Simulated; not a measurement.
C5H5 (SMILES C1=C[CH+]C=C1): geometry of the low-spin state from B3LYP-D3(BJ)/def2-TZVP.
(charge 1, multiplicity 1):
```csv
atom,x (Å),y (Å),z (Å)
C,-0.5730,-1.0565,0.1945
C,-1.2402,0.0710,-0.0983
C,-0.2411,1.1026,-0.2589
C,1.0954,0.5913,-0.0572
C,0.9603,-0.7149,0.2215
H,-0.9731,-2.0423,0.3850
H,-2.3034,0.2123,-0.2003
H,-0.4671,2.1367,-0.5018
H,2.0009,1.1712,-0.1246
H,1.7343,-1.4392,0.4326
```

Codes used: unnamed code (Gaussian basis) for Hartree–Fock, density functionals and correlated methods. Values without a source in brackets are computed.

Broken-symmetry (BS) and triplet (T) solutions at this geometry:

```tsv
level	E(BS) (hartree)	⟨S²⟩ BS	E(T) (hartree)	⟨S²⟩ T
U-PBE/def2-TZVPP	-192.959213	0.476	-192.950110	2.004
U-B3LYP/def2-TZVPP	-193.224823	0.519	-193.214909	2.004
U-PBE0/def2-TZVPP	-192.981240	0.613	-192.972658	2.005
U-wB97X-V/def2-TZVPP	-193.161833	0.520	-193.147557	2.005
```

Task: Give the raw gap E(BS) − E(T) and the gap after approximate spin projection, (E_BS − E_T)⟨S²⟩_T/(⟨S²⟩_T − ⟨S²⟩_BS).

Result: 
- U-PBE/def2-TZVPP: raw -5.7, projected -7.5 kcal/mol
- U-B3LYP/def2-TZVPP: raw -6.2, projected -8.4 kcal/mol
- U-PBE0/def2-TZVPP: raw -5.4, projected -7.8 kcal/mol
- U-wB97X-V/def2-TZVPP: raw -9.0, projected -12.1 kcal/mol
The rule takes the triplet as the only contaminant. For comparison FIC-MRCISD+Q on SA-CASSCF(4,5)/cc-pVTZ gives -10.0 kcal/mol at this geometry.

The program is a code for electronic structure.
